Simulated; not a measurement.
Program: an electronic-structure code. Geometries: PBE0-D4/def2-TZVP. ΔE: electronic, gas phase. CBS: MP2 limit from def2 TZ/QZ plus the TZ coupled-cluster correction, frozen cores. Functionals use def2-TZVPP. B3LYP here is the variant with VWN-RPA as its local correlation; programs differ in this. Elements past krypton have def2 core potentials. For In, Se outer-core shells are correlated without core-valence functions, which leaves a few kJ/mol of doubt a bond. Scalar relativity is left out up to krypton. One conformer a species, not always the lowest.

Reaction (substitution at a C–O bond): `N#C[O][InH][F]` + `C[SeH]` → `C[Se]C#N` + `[OH][InH][F]`

Is it downhill or uphill in electronic energy at CCSD(T)/CBS, and by how much? (An estimate is asked.)

The calculation gave: Downhill: ΔE = -32.9 kJ/mol.

What do these levels give: PBE-D4, PBE0-D4, B3LYP-D4, ωB97X-V, ωB97M-V, B2PLYP, r2SCAN, HF/def2-TZVPP, MP2/def2-TZVPP, SCS-MP2/def2-TZVPP, CCSD/def2-TZVPP, MP2/def2-QZVPP? (An estimate is asked.)

The calculation gave: PBE-D4 -20.2, PBE0-D4 -15.6, B3LYP-D4 -18.3, ωB97X-V -18.2, ωB97M-V -22.7, B2PLYP -24.5, r2SCAN -16.7, HF/def2-TZVPP 0.3, MP2/def2-TZVPP -37.8, SCS-MP2/def2-TZVPP -34.2, CCSD/def2-TZVPP -25.6, MP2/def2-QZVPP -39.9 kJ/mol.

Largest T1 diagnostic among the species: 0.017.

From PBE to PBE0 (25 % exact exchange), in def2-TZVPP and without D4, ΔE moves by +4.4 kJ/mol. In def2-TZVPP, CCSD(T) changes the Hartree–Fock value by −29.5 kJ/mol (the triples alone add −3.6 kJ/mol) and MP2 changes it by −38.0 kJ/mol.

Wall-clock times of runs on species here (5 to 7 atoms): PBE-D4/def2-TZVPP single point (4 runs), 1.1 to 3.1 s each; wB97X-V/def2-TZVPP single point (4 runs), 3.3 to 11 s each; PBE0-D4/def2-TZVP relaxation (4 runs), 9 to 42 s each; PBE0-D4/def2-TZVP vibrational analysis (3 runs), 43 s to 2.2 min each. They ran on 2 threads of various AMD EPYC and Arm Neoverse processors (where recorded). Some hosts were shared with other jobs. The program was a development build.
